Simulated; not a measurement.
Input (B3LYP-D3(BJ)/def2-TZVP):

Input:
```yaml
crystal:
  periodic: [false, false, false]
  atoms:
    - {symbol: Rb, position_ang: [-0.61679991, -0.45906673, -0.77718022]}
    - {symbol: F, position_ang: [0.56758450, 0.50230375, 0.80844652]}
basis:
  gaussian:
    orbitals: def2-TZVP
hamiltonian:
  xc: b3lyp
  dispersion: d3bj
relax: {f_tol: 0.002, max_steps: 150}
```

End of the output:

```
mean field evaluation 32: about -3375.3350 eV, gradient 2.2e-1 eV
mean field -3375.34558747 eV, -124.0416624482 hartree, gradient 8.8e-5 eV, S^2 0.000000; 0 other end points of the search recorded, 0 dependent functions left out
the calculation of the forces begins
reference -3375.34583833 eV, -124.0416716670 hartree; 9, 9 occupied and 55, 55 virtual orbitals, 480 factors
relax step   4: F+E_penalty+E_count = -3375.36488540 eV  Δ(F+E_penalty+E_count) = -1.469e-4 eV  max|allowed force component| = 1.972e-3 eV/Å  Δτ_max = 0.0033 Å  (27 SCF iters, accepted)
integrals: 0.01 GiB planned
480 factors; their error is unknown
mean field: 0.13 GiB planned
mean field -3375.34558747 eV, -124.0416624482 hartree, gradient 8.8e-5 eV, S^2 0.000000; 1 other end points of the search recorded, 0 dependent functions left out
the calculation of the forces begins
reference -3375.34583833 eV, -124.0416716670 hartree; 9, 9 occupied and 55, 55 virtual orbitals, 480 factors
Total energy: -3375.36513625 eV, -124.0423808526 hartree
Atom 0 at    -0.658526    -0.492936    -0.833042 Å, force     0.001473     0.001195     0.001972 eV/Å
Atom 1 at     0.609311     0.536173     0.864309 Å, force    -0.001473    -0.001195    -0.001972 eV/Å
Dipole moment:    -1.008518    -0.818619    -1.350180 e Å
```
